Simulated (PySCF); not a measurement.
## Spinor energies of Mt⁹⁶⁺ (meitnerium, charge +96)

Start: [Ne] 3s2 3p1; 3p1/2 filled at m_j = +1/2. Calculated with PySCF 2.14 in an uncontracted even-tempered set (17 s from 47 bohr⁻², ratio 2.4; 15 p from 62 bohr⁻², ratio 2.4; 4 d from 200 bohr⁻², ratio 2.6; 4 f from 300 bohr⁻², ratio 2.6): generalised Hartree-Fock with the X2C-1e Hamiltonian and a Gaussian nucleus; one run each with spin-orbit coupling (SO) switched off, then screened by Boettger's factors.

| spinor shell | electrons | ε, spin-free (eV) | ε, screened SO (eV) | weight of nominal j (screened SO) | rms radius, screened SO (bohr) |
| --- | --- | --- | --- | --- | --- |
| 1s1/2 | 2 | -189466.3 | -189218.7 | 1.000 | 0.0114 |
| 2s1/2 | 2 | -46321.1 | -46239.8 | 1.000 | 0.0462 |
| 2p1/2 | 2 | -38014.1 | -45304.9 | 1.000 | 0.0378 |
| 2p3/2 | 4 | -38014.1 | -35822.4 | 1.000 | 0.0494 |
| 3s1/2 | 2 | -18506.6 | -18482.7 | 1.000 | 0.114 |
| 3p1/2 | 1 | -16199.3 | -18193.6 | 1.000 | 0.106 |

```
   quantity     spin-free   screened SO
E (hartree)  -29199.33823  -29499.59941
        M_J           1/2           1/2
       ⟨J²⟩         1.112         0.750
       ⟨L²⟩         2.000         2.168
       ⟨S²⟩         0.750         0.917
```

Each row is a mean over spinors that exchange with the open shell spreads, by up to 47.265 eV (2p1/2).

Breit and QED terms are absent; they matter most for the inner s and p1/2 levels.

Densities and radii are taken from the X2C orbitals without a picture-change correction, which distorts them close to the nucleus.

Without spin-orbit coupling the j labels of p, d and f shells carry no meaning; the spin-free column gives the mean over the occupied spinors of each nl shell, and its ⟨J²⟩ belongs to a mixture of degenerate components.
